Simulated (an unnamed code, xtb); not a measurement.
**Two structures of C4H2Mg**

We compare X, a singlet given by its coordinates, with Y, `C#CC#[C][MgH]`, a singlet. Both are isolated molecules in the gas phase, relaxed with PBE0-D3(BJ)/def2-SVP.

X (Å):

```xyz
7

C    -3.8230    0.0006    2.6197
C    -3.5431   -0.6563    1.5426
C    -2.7760   -0.6296    0.4577
C    -1.8694    0.0685   -0.1430
Mg   -2.2623    1.2973    1.6823
H    -4.4893   -0.1087    3.4740
H    -1.2841    0.0027   -1.0588
```

Close contacts (Å): C1–C2 1.29, C1–Mg5 2.24, C2–C3 1.33, C2–Mg5 2.34, C3–C4 1.29, C3–Mg5 2.34, C4–Mg5 2.24, C1–H6 1.09, C4–H7 1.09.

Y (Å):

```
atom   x (Å)   y (Å)    z (Å)
   C  0.0000  0.0000  -2.8524
   C  0.0000  0.0000  -1.6344
   C  0.0000  0.0000  -0.2633
   C  0.0000  0.0000   0.9707
  Mg  0.0000  0.0000   3.0080
   H  0.0000  0.0000  -3.9266
   H  0.0000  0.0000   4.6980
```

Task: Estimate E(Y) − E(X) at the level CCSD(T)/def2-SVP + ΔMP2/def2-TZVPP.

Result: Calculated at CCSD(T)/def2-SVP + ΔMP2/def2-TZVPP: E(Y) − E(X) = −42.7 kJ/mol, so structure Y lies lower.

How the difference moves with the method:

| level | geometry | E(Y) − E(X) (kJ/mol) | departure from the last row (kJ/mol) | job, with rough time for the two |
| --- | --- | --- | --- | --- |
| PBE0-D3(BJ)/def2-SVP | PBE0-D3(BJ)/def2-SVP | −37.4 | +5.2 | optimisation, 38 s |
| HF/def2-SVP | PBE0-D3(BJ)/def2-SVP | −157.3 | −114.7 | part of the CCSD(T) run |
| MP2/def2-SVP | PBE0-D3(BJ)/def2-SVP | −62.7 | −20.0 | part of the CCSD(T) run |
| CCSD(T)/def2-SVP | PBE0-D3(BJ)/def2-SVP | −66.7 | −24.1 | single point |
| CCSD(T)/def2-SVP + ΔMP2/def2-TZVPP | PBE0-D3(BJ)/def2-SVP | −42.7 |  | single point, 25 s |

None of the levels shown reverses the order. The largest departure from CCSD(T)/def2-SVP + ΔMP2/def2-TZVPP is that of HF/def2-SVP, 114.7 kJ/mol. Levels run at GFN2-xTB geometries aren't shown. The last row adds to CCSD(T) the change of the MP2 difference between the two basis sets, here +24.1 kJ/mol, a large step that makes the value less sure.

With harmonic frequencies from PBE0-D3(BJ)/def2-SVP (ideal gas, rigid rotor, one conformer each, 298.15 K, 1 atm): the zero-point term adds −11.2 kJ/mol; ΔH is −50.9 and ΔG −53.9 kJ/mol.

The correlated steps freeze 5 core orbitals; the last core shell of Mg is correlated, in a basis made for valence electrons. Run with the unnamed code; the last row on 1 thread of Intel(R) Xeon(R) 6975P-C (Granite Rapids) on a shared host.

Run times: 14 timed runs behind this (inputs of 7 atoms), on one thread of Intel Xeon 6975P-C (Granite Rapids). The machines were shared with other jobs. The unnamed code was a development build.
